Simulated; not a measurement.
Kr I, configuration [Ar] 3d10 4s1.5 4p6 4d0.5 (fractional occupations, a model configuration). Method: Dirac Kohn-Sham, exchange-only LDA, spin-unpolarised, spherical densities, point nucleus; open shells fill j = l - 1/2 first; computed with a radial shooting solver on a logarithmic mesh with Libxc functionals.

Unscreened Slater integrals over Kohn-Sham orbitals (cm^-1). Large and small components are both included. Empty in this configuration: 4d5/2.

| integral | value |
|---|---|
| F0(4d3/2,4d3/2) | 10765 |
| F2(4d3/2,4d3/2) | 5540.4 |
| F0(4d3/2,4p3/2) | 14400 |
| F2(4d3/2,4p3/2) | 668.80 |
| G1(4d3/2,4p3/2) | 282.93 |
| G3(4d3/2,4p3/2) | 160.54 |
| F0(4d3/2,4p1/2) | 14402 |
| G1(4d3/2,4p1/2) | 269.01 |
| F0(4d3/2,4s1/2) | 14417 |
| G2(4d3/2,4s1/2) | 127.40 |
| F0(4d3/2,4d5/2) | 10761 |
| F2(4d3/2,4d5/2) | 5540.5 |
| G2(4d3/2,4d5/2) | 5540.5 |
| G4(4d3/2,4d5/2) | 3603.3 |
| F0(4p3/2,4p3/2) | 104580 |
| F2(4p3/2,4p3/2) | 53850 |
| F0(4p3/2,4p1/2) | 105790 |
| G2(4p3/2,4p1/2) | 54434 |
| F0(4p3/2,4s1/2) | 114350 |
| G1(4p3/2,4s1/2) | 74559 |
| F0(4p3/2,4d5/2) | 14376 |
| F2(4p3/2,4d5/2) | 661.34 |
| G1(4p3/2,4d5/2) | 275.34 |
| G3(4p3/2,4d5/2) | 156.26 |
| F0(4p1/2,4p1/2) | 107050 |
| F0(4p1/2,4s1/2) | 115970 |
| G1(4p1/2,4s1/2) | 76570 |
| F0(4p1/2,4d5/2) | 14379 |
| G3(4p1/2,4d5/2) | 148.77 |
| F0(4s1/2,4s1/2) | 127620 |
| F0(4s1/2,4d5/2) | 14393 |
| G2(4s1/2,4d5/2) | 123.24 |
| F0(4d5/2,4d5/2) | 10757 |
| F2(4d5/2,4d5/2) | 5540.7 |
| F4(4d5/2,4d5/2) | 3603.8 |

The calculation behind this took 0.11 s on one thread (processor not recorded).
